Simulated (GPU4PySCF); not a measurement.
Cu(hfac)(CO) (C₆HCuF₆O₃), SMILES [O+]#[C-]->[Cu]1[O]C(=CC(=[O]->1)C(F)(F)F)C(F)(F)F, multiplicity 1. Atoms are numbered in the order given.

```xyz
17

Cu    -0.7434     1.4454     1.6630
F      3.2931    -0.6701     0.7434
C      2.6096    -0.2533    -0.3331
F      2.7495    -1.1835    -1.2917
F      3.1805     0.8779    -0.7752
C      1.1352     0.0089     0.0420
C      0.1406    -0.7004    -0.6330
C     -1.2175    -0.5264    -0.3631
C     -2.2399    -1.3586    -1.1662
F     -3.0698    -0.5460    -1.8382
F     -1.6626    -2.1810    -2.0574
F     -2.9778    -2.1103    -0.3351
O     -1.7538     0.2413     0.4729
O      1.0015     0.8678     0.9475
H      0.4317    -1.4074    -1.3894
O     -1.5315     3.3829     3.7330
C     -1.2298     2.6398     2.9388
```
Charge 0, spin multiplicity 1.

The structure is a stationary point at B3LYP-D3(BJ)/def2-TZVP. The multiplicity is an assumed one; other spin states were not compared. The isomer is the one that the SMILES or the coordinates give; other isomers of the formula were not compared. Other conformers were not sampled.

Two levels are set side by side: PBE-D3(BJ)/def2-TZVP (GPU4PySCF) and B3LYP-D3(BJ)/def2-TZVP (GPU4PySCF). Each level has its own optimised geometry; the coordinates shown are those of the second. Frequencies come from the Hessian of GPU4PySCF at each geometry. Differences are taken from unrounded values.

| quantity | B3LYP-D3(BJ) | PBE-D3(BJ) | PBE-D3(BJ) minus B3LYP-D3(BJ) |
|---|---|---|---|
| mean bond length (Å) | 1.436 | 1.440 | 0.004 |
| bond Cu1–O13 (Å) | 1.972 | 1.956 | -0.015 |
| bond Cu1–O14 (Å) | 1.972 | 1.957 | -0.016 |
| bond Cu1–C17 (Å) | 1.814 | 1.783 | -0.031 |
| bond F2–C3 (Å) | 1.342 | 1.352 | 0.011 |
| bond C3–F4 (Å) | 1.343 | 1.354 | 0.011 |
| bond C3–F5 (Å) | 1.342 | 1.353 | 0.011 |
| bond C3–C6 (Å) | 1.544 | 1.548 | 0.004 |
| bond C6–C7 (Å) | 1.396 | 1.401 | 0.006 |
| bond C6–O14 (Å) | 1.255 | 1.269 | 0.014 |
| bond C7–C8 (Å) | 1.396 | 1.401 | 0.006 |
| bond C8–C9 (Å) | 1.544 | 1.548 | 0.004 |
| bond C8–O13 (Å) | 1.255 | 1.269 | 0.014 |
| bond C9–F10 (Å) | 1.342 | 1.353 | 0.011 |
| bond C9–F11 (Å) | 1.343 | 1.354 | 0.011 |
| bond C9–F12 (Å) | 1.342 | 1.353 | 0.011 |
| bond O16–C17 (Å) | 1.129 | 1.145 | 0.017 |
| highest harmonic wavenumber (cm⁻¹) | 3265 | 3184 | -81 |
| mean harmonic wavenumber (cm⁻¹) | 722 | 699 | -23 |
| zero-point energy (kcal/mol) | 46.42 | 44.97 | -1.45 |

GGA bonds tend to be longer and softer than those of functionals with exact exchange. Differences between two approximate levels are no errors against the true value.
